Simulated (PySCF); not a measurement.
Someone meant to run CASSCF(2,4)/6-31G in PySCF on CHAlFNO, singlet, geometry from GFN2-xTB (such geometries of metal compounds can be far from the true shape).

Input for PySCF:
```python
from pyscf import gto, scf, mcscf
import numpy

mol = gto.M(
    atom='''
Al   -0.145101   -0.595372   -1.109234
F    -1.729440   -0.772783   -1.496741
H     0.893833   -1.124573   -2.052011
N     0.360542    0.208898    0.400643
C     0.775115    0.735608    1.392536
O     1.172869    1.242940    2.347876
''',
    basis='6-31g',
    charge=0,
    spin=0,
    verbose=3,
)

mf = scf.RHF(mol)
mf.kernel()
mc = mcscf.CASSCF(mf, 4, 3)
mc.fix_spin_(ss=0.0)
mc.kernel()
occ = numpy.linalg.eigvalsh(mc.fcisolver.make_rdm1(mc.ci, mc.ncas, mc.nelecas))[::-1]
ss = mc.fcisolver.spin_square(mc.ci, mc.ncas, mc.nelecas)[0]
print('natural occupations', occ.round(4), ' <S^2>', round(ss, 4))
```

What the program printed (banner, timings and long lists left out):

```
converged SCF energy = -509.103797026701
Traceback (most recent call last):
  File "input.py", line 23, in <module>
  File "site-packages/pyscf/mcscf/mc1step.py", line 870, in kernel
  File "site-packages/pyscf/mcscf/casci.py", line 875, in check_sanity
  File "site-packages/pyscf/mcscf/casci.py", line 825, in ncore
AssertionError
```

### Question
Diagnose this run.

### Answer
The active electrons leave an odd number for the core. The run stops with an error: `AssertionError`. Mend: 2 active electrons.
```diff
 mf.kernel()
-mc = mcscf.CASSCF(mf, 4, 3)
+mc = mcscf.CASSCF(mf, 4, 2)
 mc.fix_spin_(ss=0.0)
```
The mended run converges to -509.12557 Eh.
